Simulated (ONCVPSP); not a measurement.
## Cutoff test, silver, ONCV

* Element: Ag (Z = 47)
* Generator: ONCVPSP 4.0.1
* Type: optimised norm-conserving Vanderbilt (ONCV)
* Functional: PBEsol
* Relativity: scalar-relativistic
* Frozen core: [Ar] 3d10 4s2
* Valence charge: 17
* Reference configuration: 4p6 4d10 5s1
* Partial waves: 5s: rc 1.80 bohr, ncon 3, nbas 7, qcut 3.3 1/bohr, 2 projectors, debl 2.5 Ha; 4p: rc 1.35 bohr, ncon 5, nbas 10, qcut 9.9 1/bohr, 2 projectors, debl 0.5 Ha; 4d: rc 1.75 bohr, ncon 4, nbas 9, qcut 9.8 1/bohr, 1 projector; f scattering state at 0.38 Ha: rc 1.75 bohr, ncon 4, nbas 7, qcut 6 1/bohr, 2 projectors, debl 2 Ha
* Local potential: polynomial inside 1.20 bohr (lpopt 3, dvloc0 1 Ha)
* Core correction: polynomial model core, fcfact 0.45

In the p channel the program set the typed energies aside and used -2.150, 0.250 Ha.

Problem. For each optimised wave give the share of its norm inside rc, the residual kinetic energy above qcut (Ha) and the cutoffs (Ha) for errors of 10, 1, 0.1 and 0.01 mHa per electron.

Solution.

| wave | norm inside rc | residual KE | 10 mHa | 1 mHa | 0.1 mHa | 0.01 mHa |
| --- | --- | --- | --- | --- | --- | --- |
| 5s | 0.103 | 1.4e-03 | 2.4 | 11.7 | 45.8 | 62.5 |
| s projector 2 | 0.111 | 2.5e-02 | 5.9 | 7.3 | 29.6 | 74.0 |
| 4p | 0.844 | 2.1e-05 | 25.6 | 36.7 | 43.8 | 82.1 |
| p projector 2 | 0.051 | 5.9e-06 | 11.8 | 30.5 | 40.5 | 47.5 |
| 4d | 0.755 | 2.8e-08 | 23.8 | 30.1 | 35.5 | 39.8 |
| f projector 1 | 0.003 | 4.3e-05 | 1.5 | 8.3 | 15.7 | 35.7 |
| f projector 2 | 0.391 | 1.0e-01 | 26.4 | 66.3 | 80.0 | 87.9 |

The occupied waves need 37 Ha and 46 Ha for 1 and 0.1 mHa. Rows with under 1 % of the norm inside rc give no meaningful cutoff. Note: ghosts flagged at negative energy: s at -64.0 eV; GHOST(+) flagged for s at 263.7 eV. A true bound ghost makes a file unfit for plane-wave use. 1 of 4 tests not solved or not reliable.

The ONCVPSP run behind this took 4.7 s (wall time) on one thread (processor not recorded).
